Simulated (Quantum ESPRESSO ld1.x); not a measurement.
The run below uses ld1.x (Quantum ESPRESSO 7.5).

```
 &input
    zed=86.0,
    iswitch=1,
    rel=1,
    lsd=1,
    dft='SLA-NOC',
    config='[Xe] 4f14 5d9.5 6s2 6p4 7p0.5 7s0 6d0',
    verbosity='high',
    prefix='ld1',
    max_out_wfc=37,
    file_charge='ld1.rho',
 /
```

It prints (banner and zero overlaps left out):

```
     Program LD1 v.7.5 starts

     --------------------------- All-electron run ----------------------------

     scalar relativistic calculation

     atomic number is 86.00
     dft =SLA-NOC   lsd =1 sic =0 latt =0  beta=0.20 tr2=1.0E-14
     Exchange-correlation= SLA-NOC
                           (   1   0   0   0   0   0   0)
     mesh =2133 r(mesh) =  99.64887 a.u. xmin = -8.00 dx = 0.00800
     1 Ry =  13.60569312 eV, c = 137.03599908

     n l     nl                  e(Ry)          e(Ha)          e(eV)
     1 0     1S 1( 1.00)   -7247.020362684   -3623.510181342 -98600.7351108
     2 0     2S 1( 1.00)   -1321.199486598    -660.599743299 -17975.8347689
     2 1     2P 1( 3.00)   -1120.546482807    -560.273241404 -15245.8115751
     3 0     3S 1( 1.00)    -325.349172391    -162.674586195  -4426.6009974
     3 1     3P 1( 3.00)    -268.645582906    -134.322791453  -3655.1093599
     4 0     4S 1( 1.00)     -78.869040127     -39.434520064  -1073.0679569
     4 1     4P 1( 3.00)     -60.307925587     -30.153962794   -820.5311284
     3 2     3D 1( 5.00)    -214.357846465    -107.178923233  -2916.4870775
     5 0     5S 1( 1.00)     -16.624614031      -8.312307015   -226.1893968
     5 1     5P 1( 3.00)     -11.173576322      -5.586788161   -152.0242505
     4 2     4D 1( 5.00)     -39.950629632     -19.975314816   -543.5560068
     4 3     4F 1( 7.00)     -17.745653782      -8.872826891   -241.4419196
     5 2     5D 1( 5.00)      -5.153048727      -2.576524363    -70.1107996
     6 0     6S 1( 1.00)      -3.208896910      -1.604448455    -43.6592666
     6 1     6P 1( 3.00)      -2.016889054      -1.008444527    -27.4411735
     7 1     7P 1( 0.50)      -0.682557964      -0.341278982     -9.2866742
     7 0     7S 1( 0.00)      -0.950594235      -0.475297118    -12.9334934
     6 2     6D 1( 0.00)      -0.893239128      -0.446619564    -12.1531375
     1 0     1S 2( 1.00)   -7247.015728310   -3623.507864155 -98600.6720569
     2 0     2S 2( 1.00)   -1321.192003218    -660.596001609 -17975.7329523
     2 1     2P 2( 3.00)   -1120.538700540    -560.269350270 -15245.7056920
     3 0     3S 2( 1.00)    -325.343434904    -162.671717452  -4426.5229349
     3 1     3P 2( 3.00)    -268.639429542    -134.319714771  -3655.0256391
     4 0     4S 2( 1.00)     -78.858925490     -39.429462745  -1072.9303402
     4 1     4P 2( 3.00)     -60.297347498     -30.148673749   -820.3872062
     3 2     3D 2( 5.00)    -214.350780743    -107.175390372  -2916.3909435
     5 0     5S 2( 1.00)     -16.583348792      -8.291674396   -225.6279546
     5 1     5P 2( 3.00)     -11.126334168      -5.563167084   -151.3814883
     4 2     4D 2( 5.00)     -39.938614611     -19.969307305   -543.3925341
     4 3     4F 2( 7.00)     -17.732214839      -8.866107419   -241.2590735
     5 2     5D 2( 4.50)      -5.090303193      -2.545151596    -69.2571031
     6 0     6S 2( 1.00)      -3.079841515      -1.539920757    -41.9033785
     6 1     6P 2( 1.00)      -1.875516162      -0.937758081    -25.5176974
     7 1     7P 2( 0.00)      -0.567732599      -0.283866299     -7.7243955
     7 0     7S 2( 0.00)      -0.833944831      -0.416972415    -11.3463975
     6 2     6D 2( 0.00)      -0.764676404      -0.382338202    -10.4039525

     final scf error:  5.2E-15 reached in  24 iterations

     Etot =  -47066.313014 Ry,  -23533.156507 Ha, -640369.811297 eV
     Total magnetization:    3.00 Bohr mag.

     Ekin =   54019.930130 Ry,   27009.965065 Ha,  734978.591877 eV
     Encl = -118026.217778 Ry,  -59013.108889 Ha,-1605828.499554 eV
     Eh   =   17734.815453 Ry,    8867.407726 Ha,  241294.456644 eV
     Exc  =    -794.840819 Ry,    -397.420409 Ha,  -10814.360265 eV
```

Run on one thread of a shared host, so times are rough (Intel(R) Xeon(R) Processor @ 2.60GHz): 0.89 s of CPU time, 1.4 s wall, 24 iterations on 2133 mesh points.
